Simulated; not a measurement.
Input (RI-MP2/def2-TZVPPD):
A basis named .json is the Basis Set Exchange file of that set.

Input:
```yaml
crystal:
  periodic: [false, false, false]
  atoms:
    - {symbol: Hg, position_ang: [-0.00000000, -0.00000000, -0.73352435]}
    - {symbol: Br, position_ang: [0.00000000, 0.00000000, 1.67662709]}
basis:
  gaussian:
    orbitals: def2-TZVPPD.json
    fitting: {mean_field: def2-universal-jkfit, correlation: def2-TZVPPD-RIFIT.json}
total_charge: 1
magnetization: {spin_polarized: false}
correlation: {method: mp2, electrons: outside_noble_gas}
```

Output:

```
Functional definition: HF
integrals: 0.06 GiB planned
513 factors; integrals over basis functions are off by at most 2.9e-1 eV
368 factors; integrals over basis functions are off by at most 1.2e2 eV
mean field: 0.34 GiB planned
mean field evaluation 1: about -74138.0837 eV, gradient 3.8e1 eV
mean field evaluation 2: about -74140.0576 eV, gradient 3.1e1 eV
mean field evaluation 4: about -74141.7624 eV, gradient 8.2e-1 eV
mean field evaluation 8: about -74141.7676 eV, gradient 1.3e-6 eV
mean field -74141.76760473 eV, -2724.6597043789 hartree, gradient 1.3e-6 eV, S^2 0.000000; 0 other end points of the search recorded, 0 dependent functions left out
18 core orbitals not correlated
reference -74141.76760473 eV, -2724.6597043789 hartree; 9, 9 occupied and 92, 92 virtual orbitals, 368 factors
second order -15.07028689 eV of doubles, -0.00000000 eV of singles
Total energy: -74156.83789162 eV, -2725.2135272071 hartree
```
